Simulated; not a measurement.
The numbers below are computed, except where a source is named.
Q: These are the eigenvalues of the occupied orbitals of an atom or ion with whole-number occupations (hartree). Code: a radial shooting solver on a logarithmic mesh with Libxc functionals. Model: scalar-relativistic Kohn-Sham, SOGGA, spin-polarised, spherical densities, point nucleus.

orbital  eigenvalue
1s up     -4277.921
1s down   -4277.741
2s up     -977.0954
2s down   -976.9667
2p up     -855.4059
2p down   -855.2291
3s up     -386.5005
3s down   -386.0584
3p up     -351.4636
3p down   -351.0232

Which element is it, and in what charge state? The configuration may be excited. Open shells, if any, are filled with parallel spins first.

A: Z = 90, thorium, charge +73: Th73+ in [Ne] 3s2 3p5. The list shows which subshells hold electrons but not how many an open one holds; the 1s level, -4277.9 hartree, gives Z - s = 92.5 by -(Z - s)^2/2, which with screening and relativity narrows Z to a few neighbours, and the depths of the outer levels then fix element, charge and occupations together.

Time and hardware: the calculation behind this needed 0.13 s of wall time on one thread (processor not recorded).
